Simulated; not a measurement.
CH$_{7}$ClGeO$_{2}$Si, SMILES `[OH][GeH2][CH2][SiH](O)Cl`. The species carries charge 0 and has multiplicity 1. The geometry is a stationary point of PBE0-D4/def2-TZVP. It is one conformer, not always the lowest.

```xyz
13

O    -1.204   -1.237   -1.343
Ge   -0.804    0.493   -1.491
C    -0.080    1.138    0.222
Si    0.435   -0.242    1.327
O     1.227   -1.342    0.388
Cl    1.730    0.413    2.795
H    -0.423   -1.741   -1.092
H    -2.140    1.163   -1.834
H     0.243    0.703   -2.603
H     0.779    1.782    0.019
H    -0.836    1.739    0.734
H    -0.693   -0.868    2.050
H     1.767   -2.000    0.829
```

(1) What is the dipole moment at r2SCAN/def2-TZVPP? (An estimate is asked.)

(2) And with PBE, B3LYP, ωB97M-V? (An estimate is asked.)

(3) Give the Mulliken charges with r2SCAN, PBE, B3LYP in def2-TZVPP. (Estimate.)

Answers

(1) The calculation gave: 1.11 D, with components (1.06, 0.24, 0.23) D in this frame, pointing from negative to positive charge.

(2) The calculation gave: PBE 1.10 D, B3LYP 1.14 D, ωB97M-V 1.15 D.

(3) Computed: 
```json
{"atom": "O1", "r2SCAN": "-0.45", "PBE": "-0.40", "B3LYP": "-0.44"}
{"atom": "Ge2", "r2SCAN": "0.40", "PBE": "0.35", "B3LYP": "0.41"}
{"atom": "C3", "r2SCAN": "-0.34", "PBE": "-0.32", "B3LYP": "-0.37"}
{"atom": "Si4", "r2SCAN": "0.61", "PBE": "0.48", "B3LYP": "0.59"}
{"atom": "O5", "r2SCAN": "-0.43", "PBE": "-0.36", "B3LYP": "-0.41"}
{"atom": "Cl6", "r2SCAN": "-0.27", "PBE": "-0.24", "B3LYP": "-0.26"}
{"atom": "H7", "r2SCAN": "0.19", "PBE": "0.18", "B3LYP": "0.18"}
{"atom": "H8", "r2SCAN": "-0.01", "PBE": "-0.01", "B3LYP": "-0.01"}
{"atom": "H9", "r2SCAN": "-0.03", "PBE": "-0.03", "B3LYP": "-0.03"}
{"atom": "H10", "r2SCAN": "0.10", "PBE": "0.11", "B3LYP": "0.12"}
{"atom": "H11", "r2SCAN": "0.10", "PBE": "0.12", "B3LYP": "0.12"}
{"atom": "H12", "r2SCAN": "-0.09", "PBE": "-0.08", "B3LYP": "-0.08"}
{"atom": "H13", "r2SCAN": "0.21", "PBE": "0.19", "B3LYP": "0.19"}
```

B3LYP here is the variant with VWN-RPA as its local correlation; programs differ in this.

Wall times of runs on this molecule (13 atoms): PBE0-D4/def2-TZVPP single point, 6 s; wB97M-V/def2-TZVPP single point, 7.5 s; PBE0-D4/def2-TZVP relaxation, 61 s. They ran on one NVIDIA H100 GPU, with 2 threads of AMD EPYC 7R13. The hosts and some GPUs were shared with other jobs. The program was a development build.
